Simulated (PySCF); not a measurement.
**Finite-field polarisability of Li⁻ (lithium, charge -1)**

[He] 2s2, closed-shell 1S. Computed with PySCF 2.14 in aug-cc-pVDZ-DK (4s3p2d, 23 functions), with scalar relativity by spin-free X2C-1e. Frozen: 1s2. Energy changes in a uniform field (μhartree):

```csv
axis,F (au),HF,MP2,CCSD,CCSD(T)
x,0.00044,-101.414,-93.028,-74.419,-74.419
x,0.00088,-403.976,-370.828,-298.187,-298.187
```

(1) Derive α along x at CCSD(T) from the two fields.

(2) And the mean polarisability at each level?

The polarisability of an anion needs two sets of diffuse s and p functions; this basis lacks them, so these values show the method and not the converged property.

A double-zeta set is small for polarisabilities.

## Answers

(1) With ΔE = −αF²/2 − γF⁴/24, α = −(16 ΔE(F) − ΔE(2F))/(6F²) = 768.3 bohr³.

(2) HF 1049, MP2 962.1, CCSD 768.3, CCSD(T) 768.3 bohr³.
